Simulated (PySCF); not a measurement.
Atom-mapped SMILES (the numbers label the heavy atoms): `[CH3:1][NH:2][C@:3]12[CH:4]=[CH:5][C@H:6]1[CH:7]=[CH:8]2`. Hydrogens are named by the atom that carries them.

Method: shieldings: GIAO PBE0/pcSseg-1, GFN2-xTB geometry, in PySCF 2.14.0 with density-fitted response routines (no solvent, single conformer, non-relativistic, equivalent nuclei averaged).

Problem. List the cross peaks expected in HSQC, COSY and HMBC spectra.

Solution. 

HSQC (one-bond C–H):
```csv
δH,δC
7.08 (H(C5)/H(C7)),156.1 (C5/C7)
6.96 (H(C4)/H(C8)),157.0 (C4/C8)
3.99 (H(C6)),55.5 (C6)
2.53 (H(C1)),35.4 (C1)
```

COSY cross peaks (H two or three bonds apart, from the bond graph; peaks can be absent where the dihedral angle is near 90°):
```csv
δH,δH
7.08 (H(C5)/H(C7)),6.96 (H(C4)/H(C8))
7.08 (H(C5)/H(C7)),3.99 (H(C6))
```

HMBC (two and three bonds, from the bond graph):
```csv
δH,δC
7.08 (H(C5)/H(C7)),"157.0 (C4/C8), 156.1 (C5/C7), 80.6 (C3), 55.5 (C6)"
6.96 (H(C4)/H(C8)),"157.0 (C4/C8), 156.1 (C5/C7), 80.6 (C3), 55.5 (C6)"
3.99 (H(C6)),"157.0 (C4/C8), 156.1 (C5/C7), 80.6 (C3)"
2.53 (H(C1)),80.6 (C3)
```

Shifts are taken against calculated references (same method and geometry level): TMS for 1H (σref 31.72), 13C (σref 186.93).

Short H···H contacts in this conformer between protons four or more bonds apart (candidates for NOE cross peaks, intensity ∝ r⁻⁶): H(C1)···H(C6) 2.64 Å.

OH and NH positions are those of a molecule without intermolecular hydrogen bonds; in solution they move with solvent, concentration and temperature, and exchange usually removes their couplings. Shifts are as computed. Against solution values, carbons near 30 ppm lie about +3 ppm off and those near 130 ppm about +5 ppm. Of 1211 compounds with measured shifts, 218 miss one by over three times the rms of a fit or turn the order of signals round; such compounds aren't used in these exercises.

Timing: the PBE0/pcSseg-1 NMR shielding run behind this (17 atoms in its input) took 30 s of wall time on one thread (processor not recorded).
